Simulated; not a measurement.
`C[SiH2]S[SiH](C)Cl` + `[SH][GeH]` → `C[S][GeH]` + `C[SiH2]S[SiH2]Cl`  (substitution at a C–Si bond)

Computed with an electronic-structure code on PBE0-D4/def2-TZVP structures; ΔE is electronic, products minus reactants. CCSD(T)/CBS adds triple-zeta CCSD(T) − MP2 to the extrapolated MP2 energy (def2 sets, frozen cores). DFT in def2-TZVPP. B3LYP here is the variant with VWN-RPA as its local correlation; programs differ in this. For Ge outer-core shells are correlated without core-valence functions, which leaves a few kJ/mol of doubt a bond. Scalar relativity is left out up to krypton. Each species was taken in one conformer, which may not be the lowest.

Q: Is it downhill or uphill in electronic energy at CCSD(T)/CBS, and by how much? (An estimate is asked.)

A: the program gave: Uphill: ΔE = +57.4 kJ/mol.

Q: What do these levels give: PBE-D4, r2SCAN-D4, PBE0-D4, B3LYP-D4, ωB97X-V, B2PLYP, PBE0, HF/def2-TZVPP, MP2/def2-TZVPP, CCSD/def2-TZVPP, CCSD(T)/def2-TZVPP, HF/CBS(def2)? (Best estimate.)

A: The calculation gave: PBE-D4 55.5, r2SCAN-D4 58.1, PBE0-D4 58.4, B3LYP-D4 60.3, ωB97X-V 59.8, B2PLYP 55.5, PBE0 54.1, HF/def2-TZVPP 56.9, MP2/def2-TZVPP 59.2, CCSD/def2-TZVPP 60.4, CCSD(T)/def2-TZVPP 59.3, HF/CBS(def2) 56.6 kJ/mol.

Largest T1 diagnostic among the species: 0.015.

The D4 term adds +6.9 kJ/mol with B3LYP and +4.3 kJ/mol with PBE0; it sums over pairs of atoms, weighted by their polarisabilities, and B3LYP, whose exchange is more repulsive, gets the larger term. From PBE to PBE0 (25 % exact exchange), in def2-TZVPP and without D4, ΔE moves by +3.1 kJ/mol.

Wall-clock times of runs on species here (4 to 15 atoms): PBE-D4/def2-TZVPP single point (4 runs), 1.1 to 5.5 s each on 2 to 4 threads, plus one NVIDIA H100 GPU for one of the runs; PBE0-D4/def2-TZVP vibrational analysis (2 runs), 21 to 36 s each on 2 to 4 threads. They ran on various AMD EPYC, Arm Neoverse and Intel Xeon processors (where recorded). Some hosts and some GPUs were shared, so the times are rough. The program was a development build.
